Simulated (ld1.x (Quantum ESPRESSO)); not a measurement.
How hard is this B (Z = 5) TM potential?

B (Z = 5), norm-conserving Troullier–Martins (Kleinman–Bylander form), made with ld1.x (Quantum ESPRESSO) 7.5 (PBE, non-relativistic). Core [He], reference 2s2 2p0.5 (charge +0.5). Waves: 2p (bound): rc 3.20 bohr; 3d channel at 0.3 Ry: rc 2.90 bohr; 2s (bound): rc 1.45 bohr. Local part: the s channel. Core correction: none.

The pseudo-atom Hamiltonian at the reference potential is diagonalised in spherical Bessel functions j_l(qr) that vanish at 20 bohr, with q² up to the cutoff. All-electron valence levels (Ry): 2p -0.5946, 2s -1.0382.

How do the lowest levels (Ry) of each channel move with the cutoff, and are there ghosts?

```csv
cutoff (Ry),p #1,d #1,d #2,s #1,s #2,f #1,Σ f·Δε (mRy)
8,-0.5620,-0.0250,0.0547,-0.9866,-0.1405,0.0393,119.4
10,-0.5838,-0.0251,0.0546,-1.0009,-0.1422,0.0393,79.9
15,-0.5944,-0.0251,0.0546,-1.0236,-0.1449,0.0393,29.2
18,-0.5945,-0.0251,0.0546,-1.0325,-0.1460,0.0393,11.5
21,-0.5945,-0.0251,0.0546,-1.0352,-0.1464,0.0393,5.9
30,-0.5946,-0.0251,0.0546,-1.0368,-0.1466,0.0393,2.8
35,-0.5946,-0.0251,0.0546,-1.0368,-0.1466,0.0393,2.7
40,-0.5946,-0.0251,0.0546,-1.0370,-0.1466,0.0393,2.3
45,-0.5946,-0.0251,0.0546,-1.0373,-0.1467,0.0393,1.8
55,-0.5946,-0.0251,0.0546,-1.0379,-0.1467,0.0393,0.6
60,-0.5946,-0.0251,0.0546,-1.0380,-0.1467,0.0393,0.3
400,-0.5946,-0.0251,0.0546,-1.0382,-0.1468,0.0393,0.0
```

Result: no extra level below or beside the all-electron valence levels (p, d, s, f tested); 10 mRy is reached at 21 Ry and 1 mRy at 50 Ry.

The run behind this took 3.3 s on one thread (processor not recorded).
